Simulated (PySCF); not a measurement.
Ranking problems on computed properties.

Species are written as SMILES; each is one conformer at its optimised geometry, gas phase, non-relativistic unless stated; the electronic structure was computed with PySCF and density fitting.

Dipoles, sizes and rotational constants follow the conformer. The torsions of the flexible species, by atom-mapped SMILES:
- `[N:1]#[C:2][SiH:3]([C:4]#[N:5])[CH2:6][CH2:7][Cl:8]`: C2–Si3–C6–C7 47°, Si3–C6–C7–Cl8 50°
- `[CH3:1]/[CH:2]=[P:3]/[N:4]([CH3:5])[CH2:6][CH3:7]`: C2–P3–N4–C5 4°, P3–N4–C6–C7 92°
- `[CH2:1]=[CH:2][CH2:3][SiH2:4][O:5][CH3:6]`: C1–C2–C3–Si4 105°, C2–C3–Si4–O5 62°, C3–Si4–O5–C6 -179°
- `[N:1]#[C:2]/[CH:3]=[CH:4]/[SiH2:5][O:6][CH:7]1[CH2:8][CH2:9]1`: C3–C4–Si5–O6 -174°, C4–Si5–O6–C7 -69°, Si5–O6–C7–C8 19°
- `[CH:1]#[C:2][C@H:3]1[CH2:4][CH:5]=[C:6]1[CH2:7][F:8]`: C5–C6–C7–F8 -119°
- `[CH3:1][CH2:2][O:3][C:4]1([CH:5]([F:6])[F:7])[CH2:8][SiH2:9][CH2:10]1`: C1–C2–O3–C4 160°, C2–O3–C4–C5 64°, O3–C4–C5–F6 166°
- `[CH3:1][CH2:2][C:3]([F:4])([F:5])[CH2:6][O:7][CH2:8][F:9]`: C1–C2–C3–F4 -60°, C2–C3–C6–O7 -46°, C3–C6–O7–C8 -85°, C6–O7–C8–F9 -70°
- `[NH2:1][SiH2:2][O:3][c:4]1[cH:5][cH:6][cH:7][cH:8][cH:9]1`: N1–Si2–O3–C4 -58°, Si2–O3–C4–C5 4°, H–N1–Si2–O3 -40°, H–N1–Si2–O3 -177°
- `[CH2:1]=[CH:2][CH2:3][CH2:4][O:5][SiH3:6]`: C1–C2–C3–C4 -123°, C2–C3–C4–O5 -66°, C3–C4–O5–Si6 177°
- `[CH2:1]=[C:2]([CH3:3])[CH2:4][O:5][SiH3:6]`: C1–C2–C4–O5 -120°, C2–C4–O5–Si6 179°

The conformers of `F[SiH2][C@@H]1CCCO[C@H](F)C1` and `O[C@@H]1C[C@@H](CF)[SiH2][C@H]1CF` aren't listed.

Question: Rank by static isotropic polarisability, highest first (B3LYP/def2-SVPD at GFN2-xTB geometries).
A. `C/C=P/N(C)CC`
B. `ClCC[SiH](C#N)C#N`
C. `C=CC[SiH2]OC`
D. `Cn1nncc1Cl`
E. `N#Cc1cocp1`

Answer: A (100.5 au), B (91.1 au), C (81.0 au), E (75.2 au), D (68.3 au).

Question: Give the two extremes of that set as polarisability volumes in Å³.

Answer: `Cn1nncc1Cl`: 10.12 Å³; `C/C=P/N(C)CC`: 14.89 Å³.

Question: Rank by smallest rotational constant, lowest first (GFN2-xTB).
A. `C#C[C@H]1CC=C1CF`
B. `p1cocc1C#N`
C. `N#C/C=C/[SiH2]OC1CC1`
D. `CO[SiH2]CC=C`

Answer: C (0.521 GHz), A (1.177 GHz), D (1.266 GHz), B (1.350 GHz).

Question: Rank by HOMO energy, highest first (PBE0/pcSseg-1 at GFN2-xTB geometries).
A. `FCOCC(F)(CC)F`
B. `N[SiH2]Oc1ccccc1`
C. `O[C@@H]1C[C@@H](CF)[SiH2][C@H]1CF`
D. `F[SiH2][C@@H]1CCCO[C@H](F)C1`
E. `N#C/C=C/[SiH2]OC1CC1`
F. `CCOC1(C(F)F)C[SiH2]C1`

Answer: B (-6.60 eV), F (-7.49 eV), E (-7.72 eV), C (-8.05 eV), D (-8.20 eV), A (-8.51 eV).

Question: By how much do the two ends of that ranking differ?

Answer: By 1.91 eV, between `N[SiH2]Oc1ccccc1` and `CCC(F)(F)COCF`.

Question: Rank by lowest triplet excitation (Tamm–Dancoff), lowest first (TDA B3LYP/def2-SVPD at GFN2-xTB geometries).
A. `C=CC[SiH2]OC`
B. `p1c(coc1)C#N`
C. `N#C[SiH](C#N)CCCl`
D. `C=CCCO[SiH3]`
E. `CCN(C)/P=C/C`

Answer: E (2.67 eV), B (3.37 eV), A (4.37 eV), D (4.56 eV), C (5.89 eV).

Question: Give the two extremes of that set in kJ/mol.

Answer: `C/C=P/N(C)CC`: 257 kJ/mol; `N#C[SiH](C#N)CCCl`: 568 kJ/mol.

Question: Rank by HOMO–LUMO gap, lowest first (PBE0/pcSseg-1 at GFN2-xTB geometries).
A. `N[SiH2]Oc1ccccc1`
B. `O[C@@H]1C[C@@H](CF)[SiH2][C@H]1CF`
C. `CCC(F)(F)COCF`
D. `N#C/C=C/[SiH2]OC1CC1`
E. `F[SiH2][C@@H]1CCCO[C@H](F)C1`
F. `CCOC1(C(F)F)C[SiH2]C1`
G. `[C@@H]1(C#C)C(CF)=CC1`

Answer: D (5.72 eV), A (6.48 eV), G (7.33 eV), F (7.83 eV), E (8.47 eV), B (8.99 eV), C (9.90 eV).

Question: By how much do the two ends of that ranking differ?

Answer: By 4.18 eV, between `CCC(F)(F)COCF` and `N#C/C=C/[SiH2]OC1CC1`.

Question: Rank by lowest singlet excitation, lowest first (TDDFT B3LYP/def2-SVPD at GFN2-xTB geometries).
A. `C/C=P/N(C)CC`
B. `C=C(C)CO[SiH3]`
C. `Cn1nncc1Cl`
D. `N#Cc1cocp1`
E. `C=CC[SiH2]OC`

Answer: A (4.47 eV), D (5.15 eV), C (5.54 eV), E (6.18 eV), B (6.43 eV).

Question: By how much do the two ends of that ranking differ?

Answer: By 1.96 eV, between `C=C(C)CO[SiH3]` and `C/C=P/N(C)CC`.

Wall times: TDDFT B3LYP/def2-SVPD (7 runs, 9 to 19 atoms), 22 s to 2.2 min each; PBE0/pcSseg-1 NMR shielding (7 runs, 15 to 22 atoms), 26 s to 3 min each. They ran on one thread of various Arm Neoverse and Intel Xeon processors (where recorded). This isn't a like-for-like benchmark. Some hosts were shared with other jobs, which can slow a run.
